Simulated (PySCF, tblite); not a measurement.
Isomers of C7H6FNSi. Calculated harmonic vibrations of the isolated species, GFN2-xTB (tblite), most abundant isotopes, no scaling. Errors from tens to a few hundred cm⁻¹ against measured bands are possible. Modes of hydrogen on silicon can be 10 to 20 % off. One conformer each.

Electronic energies: PBE0/pcSseg-1 single points on the GFN2-xTB geometries (PySCF, gas phase).

```tsv
SMILES	electronic energy, lowest = 0 (kJ/mol)
N#C[SiH2]/C=C1C=CC/1=C/F	276.4
C#C[C@H](F)CC#C[SiH2]C#N	372.6
N#CC#C[C@@H]1C=C[C@H](F)[SiH2]1	278.4
N#C/C=C1C=C/C(=C/F)[SiH2]/1	148.3
N#C[SiH2]c1ccc(F)cc1	0.0
N#CCC#C[Si@@H]1C=C(F)C1	269.3
```

Task: How do GFN2-xTB zero-point energies change the relative energies?

Result: 
```tsv
SMILES	ZPE (kJ/mol)	of it from modes above 1550 cm⁻¹	electronic (kJ/mol)	with ZPE, lowest = 0 (kJ/mol)	lowest mode (cm⁻¹)	rings
N#C[SiH2]c1ccc(F)cc1	273.5	134.1	0.0	0.0	14i	1
N#C/C=C1C=C/C(=C/F)[SiH2]/1	269.3	143.5	148.3	144.0	48	1
N#CCC#C[Si@@H]1C=C(F)C1	273.1	141.5	269.3	268.8	4	1
N#C[SiH2]/C=C1C=CC/1=C/F	266.1	136.4	276.4	269.0	39	1
N#CC#C[C@@H]1C=C[C@H](F)[SiH2]1	268.7	137.3	278.4	273.5	24	1
C#C[C@H](F)CC#C[SiH2]C#N	261.1	141.7	372.6	360.1	6i	0
```

The zero-point energies span 12.4 kJ/mol, from `C#C[C@H](F)CC#C[SiH2]C#N` to `N#C[SiH2]c1ccc(F)cc1`. Slightly imaginary modes are left out of the zero-point energy: `N#C[SiH2]c1ccc(F)cc1` 14.2i cm⁻¹ and `C#C[C@H](F)CC#C[SiH2]C#N` 5.5i cm⁻¹. The order is unchanged.

Task: And how do the electronic energies of GFN2-xTB itself compare?

Result: `N#C[SiH2]c1ccc(F)cc1` 0.0; `N#C/C=C1C=C/C(=C/F)[SiH2]/1` 103.6; `N#CCC#C[Si@@H]1C=C(F)C1` 258.7; `N#C[SiH2]/C=C1C=CC/1=C/F` 250.3; `N#CC#C[C@@H]1C=C[C@H](F)[SiH2]1` 182.7; `C#C[C@H](F)CC#C[SiH2]C#N` 320.9 kJ/mol, lowest = 0. Against the energies above, taken from the same isomer `N#C[SiH2]c1ccc(F)cc1`, the largest difference is 95.7 kJ/mol.

Wall time of the runs with 16 atoms in the input: PBE0/pcSseg-1 NMR shielding in PySCF (6 runs), 59 to 87 s each. They ran on one thread of Arm Neoverse N1 or Arm Neoverse V1. The hosts were shared with other jobs, which can slow a run.
